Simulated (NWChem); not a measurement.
```json
[
 {"": "A", "SMILES": "[CH](=C)[Al]([F])[OH]", "formula": "C2H4AlFO", "geometry optimised at": "PBE0/def2-SVP"},
 {"": "B", "SMILES": "C(=N\\C)/C#C", "formula": "C4H5N", "geometry optimised at": "PBE0/def2-SVP"},
 {"": "C", "SMILES": "FBS", "formula": "BH2SF", "geometry optimised at": "PBE-D3(BJ)/def2-SVP"},
 {"": "D", "SMILES": "[OH][Mg][SeH]", "formula": "MgH2SeO", "geometry optimised at": "PBE0/def2-SVP"}
]
```

Q: Rank by dipole moment, lowest first, as NWChem gives it at PBE0/STO-3G. Flexible species stand in one conformer each, which need not be the lowest.

A: C (0.74 D), A (1.03 D), B (1.43 D), D (3.20 D)
